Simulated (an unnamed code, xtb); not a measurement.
# Ranking isomers of C4H6BNS

6 gas-phase structures of C4H6BNS, from a drawn sample of its isomers (lower ones may exist). Each was relaxed with GFN2-xTB:

A. `Bc1cccn1S`, a singlet
B. `Bc1cc(S)c[nH]1`, a singlet
C. `Bc1ccn(S)c1`, a singlet
D. `Bn1ccc(S)c1`, a singlet
E. `Bc1c[nH]cc1S`, a singlet
F. `Bc1[nH]ccc1S`, a singlet

**Question.** Estimate their order in r2SCAN-D4/def2-SVP energy at these geometries, lowest first.

**Answer.** Calculated order at r2SCAN-D4/def2-SVP: D (0.0), F (8.1), B (11.2), E (13.8), A (27.1), C (30.4) kcal/mol.

Energies above the lowest of each column, in kcal/mol; the last columns are at B3LYP/def2-SVP geometries and were run for some of them only (a dash: not run or not comparable):

```
structure  GFN2-xTB  HF/STO-3G  r2SCAN-D4/def2-SVP  B3LYP/def2-SVP  CCSD(T)/def2-SVP + ΔMP2/def2-TZVPP
        D       0.0        0.0                 0.0             0.0                                 0.0
        F      17.1       21.9                 8.1            10.4                                12.6
        B      19.3       23.9                11.2            11.8                                13.6
        E      21.8       26.4                13.8            15.5                                16.7
        A      26.4       30.7                27.1               –                                   –
        C      29.5       32.3                30.4               –                                   –
```

Every level run on D puts it lowest or level with the lowest. Flexible structures stand in one conformer each, not always the lowest. Frequencies (GFN2-xTB) were run for B, D, E, F alone. ΔMP2 is the change of the MP2 energy from the smaller to the larger basis.

Over these structures GFN2-xTB departs from r2SCAN-D4/def2-SVP by 4.5 kcal/mol on average once a common shift is removed. The r2SCAN-D4/def2-SVP energy: about 1.6 s on a shared host (unnamed code).

Hardware for the timed runs behind this: 2 threads of Intel Xeon 6975P-C (Granite Rapids). The machines were shared with other jobs. The unnamed code was a development build.
